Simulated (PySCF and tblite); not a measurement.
Values are calculated unless marked as measured or tabulated.
## Rearrangement: stationary points, barriers and rates

System: 2-ethylbutanoic acid, C₆H₁₂O₂, numbered as in [CH3:1][CH2:2][CH:3]([CH2:4][CH3:5])[C:6](=[O:7])[OH:8].

Motion: shift of H on O8 from O8 to O7. Level: PBE0/pcSseg-1 + D3(BJ) on PBE0-D3(BJ)/def2-SVP stationary points, with GFN2-xTB thermal terms. Rate constants are transition-state-theory values, counting equivalent paths, without tunnelling. Programs: tblite and PySCF.

```
 point  symmetry  E(GFN2) kcal/mol  E(DFT) kcal/mol  ZPE change kcal/mol  lowest mode cm⁻¹  dipole D
 start        Cs               0.0              0.0                 0.00                38      1.50
saddle        Cs              33.7             32.0                -3.14             1764i      2.15
   end        Cs               0.4              0.4                 0.07                46      1.83
```

| Property | Result |
| --- | --- |
| Electronic barrier | 32.0 kcal/mol |
| Barrier with zero-point energy | 28.9 kcal/mol |
| ΔH‡ (298 K) | 28.8 kcal/mol |
| ΔS‡ (298 K, symmetry apart) | -0.2 cal/(mol K) |
| Paths | 1 equivalent path |
| End point | a different minimum |
| Cost | 9.2 min on 1 thread of Intel Xeon Platinum 8375C @ 2.90GHz, shared host (rough), peak memory 0.9 GiB, launched as `OMP_NUM_THREADS=1 python ens_run.py task.json out` |

```json
{"T/K": "500", "ΔG‡ kcal/mol": "29.0", "k s⁻¹": "2.3", "ΔG kcal/mol": "0.5", "k back s⁻¹": "3.9"}
```

ΔG and ΔG‡ leave out symmetry numbers and mirror images; rates count paths: 1 out, 1 back.

Tunnelling of the moving H, left out here, will speed the real process. In real samples such hydrogens mostly exchange between molecules or through solvent, far faster than by this path.
